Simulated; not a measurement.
Program: an electronic-structure code.

The input (input.yaml):

```yaml
crystal:
  periodic: [false, false, false]
  atoms:
    - { symbol: C, position_ang: [-0.326553, 0.780544, -0.205469] }
    - { symbol: Si, position_ang: [0.368929, -0.835059, 0.237619] }
    - { symbol: F, position_ang: [1.570589, -1.030691, 1.245541] }
    - { symbol: F, position_ang: [-0.174935, -2.19602, -0.354831] }
    - { symbol: H, position_ang: [-0.232261, 0.913743, -1.307049] }
    - { symbol: H, position_ang: [0.205185, 1.588604, 0.336811] }
    - { symbol: H, position_ang: [-1.410944, 0.778859, 0.047369] }
total_charge: 1
basis:
  gaussian: { orbitals: def2-SVP }
hamiltonian:
  xc: pbe
  dispersion: d4
neb:
  order_check: false
  images: 9
  f_tol: 0.05
  max_iterations: 8
  final_atoms:
    - { symbol: C, position: [-0.32070461, 0.77794511, -0.22545692] }
    - { symbol: Si, position: [0.37001622, -0.83484896, 0.23775299] }
    - { symbol: F, position: [1.8874955, -1.23334587, 0.04465853] }
    - { symbol: F, position: [-0.49998248, -1.98860577, 0.87883227] }
    - { symbol: H, position: [0.47492472, 1.4317642, -0.63719217] }
    - { symbol: H, position: [-0.78569258, 1.23251963, 0.67841941] }
    - { symbol: H, position: [-1.12604677, 0.61455166, -0.97702311] }
  initial_path: idpp
```

Launched with:

```bash
$ dft run input.yaml --threads 1 --pin off --max-ram 2048MiB --backend cpu --events-out ev --progress --plain --runs-dir out
```

Question: What happens when this is run?

Answer: The input was rejected before any iteration.

```
Error: 7 input errors — fix all and re-run
  1. invalid value for `neb.final_atoms`: atom 0 takes position alone, and under basis.gaussian position_ang alone
  2. invalid value for `neb.final_atoms`: atom 1 takes position alone, and under basis.gaussian position_ang alone
  3. invalid value for `neb.final_atoms`: atom 2 takes position alone, and under basis.gaussian position_ang alone
  4. invalid value for `neb.final_atoms`: atom 3 takes position alone, and under basis.gaussian position_ang alone
  5. invalid value for `neb.final_atoms`: atom 4 takes position alone, and under basis.gaussian position_ang alone
  6. invalid value for `neb.final_atoms`: atom 5 takes position alone, and under basis.gaussian position_ang alone
  7. invalid value for `neb.final_atoms`: atom 6 takes position alone, and under basis.gaussian position_ang alone
```

Run time: the PBE-D4/def2-SVP path search behind this (7 atoms in its input) lasted 0.03 s of wall time on one thread of Arm Neoverse V1. The host was shared, and the program was a development build.
